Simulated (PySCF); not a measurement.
PySCF input:

```python
from pyscf import gto, scf, mp, cc as ccmod

mol = gto.M(
    atom='''
    Si    1.35693360   -0.00146745   -0.04150920
    Si   -1.05179259    0.00113746    0.03217480
    H    -1.43164850    1.40291342   -0.25629229
    H    -1.38277417   -0.43938540    1.40653663
    H    -1.45755147   -0.95890811   -1.01956274
    ''',
    basis='cc-pvdz',
    charge=1,
    spin=0,
    verbose=4,
)

mf = scf.RHF(mol)
mf.conv_tol = 1e-10
mf.max_cycle = 100
mf.kernel()
mp2 = mp.MP2(mf, frozen=10).run()
cc = ccmod.CCSD(mf, frozen=10)
cc.max_cycle = 100
cc.kernel()
et = cc.ccsd_t()
print(f'E(CCSD(T)) = {cc.e_tot + et:.9f}')
```

### Question
Predict the final energy.

### Answer
-579.46677 Eh (CCSD(T)/cc-pVDZ).
